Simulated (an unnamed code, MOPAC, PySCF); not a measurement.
Complex: HF (SMILES F) (first 2 atoms) with C3H6O (SMILES CC(C)=O); geometry from B3LYP-D3(BJ)/def2-TZVP, rigid monomers moved along the line of their centres of mass till H2···O6 is 2.91 Å.
(charge 0, multiplicity 1):
```
atom    x (Å)    y (Å)   z (Å)
----  -------  -------  ------
F      0.5477  -0.2664  0.3699
H     -0.0277  -0.2993  1.1296
C      1.0704   0.0632  4.8378
C     -0.4138  -0.1797  4.8651
C     -1.0780  -0.2509  6.2124
O     -1.0680  -0.3125  3.8452
H      1.2617   1.0929  5.1541
H      1.5769  -0.5863  5.5544
H      1.4724  -0.0833  3.8384
H     -2.1593  -0.2682  6.1027
H     -0.7504  -1.1607  6.7234
H     -0.7717   0.5903  6.8375
```

Counterpoise-corrected where a basis set is named; no monomer relaxation. Rows marked so take none.

Cores are frozen in the correlated methods. Rows in 6-311+G**, 6-31G* carry no dispersion term and start afresh at each structure (6-31G* with six Cartesian d functions). MP2/6-31G* freezes PySCF's default core. The state that PM6 reach isn't checked.

Programs: the unnamed code with Gaussian orbitals; MOPAC for PM6 (differences of heats of formation); PySCF for 6-311+G** rows, 6-31G* rows, the dispersion terms.

Other levels give for the interaction energy: PBE/def2-TZVPPD -163.4; B3LYP/def2-TZVPPD -154.8; B3LYP-D3(BJ)/def2-TZVPPD -172.6; wB97M-V/def2-TZVPPD -169.0; CCSD(T)/aug-cc-pVDZ -161.7 meV.

Common cheap choices:

```json
[
 {"level": "PM6", "interaction energy (meV)": "-89.0"},
 {"level": "BP86/6-31G* (no counterpoise)", "interaction energy (meV)": "-167.1"},
 {"level": "B3LYP/6-31G*", "interaction energy (meV)": "-147.5"},
 {"level": "B3LYP/6-31G* (no counterpoise)", "interaction energy (meV)": "-184.3"},
 {"level": "B3LYP/6-311+G** (no counterpoise)", "interaction energy (meV)": "-171.2"},
 {"level": "M06-2X/6-31G* (no counterpoise)", "interaction energy (meV)": "-185.7"},
 {"level": "MP2/6-31G*", "interaction energy (meV)": "-149.8"},
 {"level": "MP2/6-31G* (no counterpoise)", "interaction energy (meV)": "-188.0"}
]
```
